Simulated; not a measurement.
Starting geometry of a relaxation: CH6OSi2 (intended: SMILES O=C([SiH3])[SiH3]), force-field geometry of the drawing.

```xyz
10

O      0.2846    -1.2757    -1.4832
C      0.1090    -0.4888    -0.5683
Si    -1.5944    -0.1828     0.0646
Si     1.5483     0.3893     0.1755
H     -2.1638    -1.4448     0.5596
H     -1.5571     0.7971     1.1606
H     -2.4324     0.3381    -1.0254
H      2.2216     1.1854    -0.8612
H      2.4903    -0.5975     0.7238
H      1.0938     1.2797     1.2541
```
Charge 0, spin multiplicity 1.

The numbers are results of PBE/def2-TZVP, restricted, not measurements.

After 8 energy evaluations the energy has fallen by 26.78 kJ/mol and the intended bonds are there. The end point (C2v): saddle of order 2, 79i, 48i cm⁻¹. The lowest imaginary mode moves mainly H8, H5, H9, H7, H10. The symmetry of the start probably held the run here.
Displaced along the imaginary mode, the structure relaxes by a further 2.62 kJ/mol and now the bonds are those of the previous point (now against before: another conformation, H–Si–C–Si torsions 37/80/81/159/160° against 0/121°). The end point (C2): minimum.

Final geometry:
Distances (Å): O1–C2 1.224, C2–Si3 1.959, C2–Si4 1.958, Si3–H5 1.492, Si3–H6 1.497, Si3–H7 1.497, Si4–H8 1.492, Si4–H9 1.497, Si4–H10 1.497; angles (°): O1–C2–Si3 120.1, O1–C2–Si4 120.1, Si3–C2–Si4 119.9, C2–Si3–H5 110.0, C2–Si3–H6 109.6, C2–Si3–H7 107.1, H5–Si3–H6 111.2, H5–Si3–H7 110.5, H6–Si3–H7 108.3, C2–Si4–H8 110.1, C2–Si4–H9 107.1, C2–Si4–H10 109.6, H8–Si4–H9 110.5, H8–Si4–H10 111.2, H9–Si4–H10 108.3.

Bonds are judged by distance (1.2 times the sum of covalent radii, 1.32 for bridging hydrogen, 1.5 where pieces are held stiffly; atoms across a flat four-ring of two O, N, S or halogen bridges, and doubly bridged s-block atoms, are not joined).
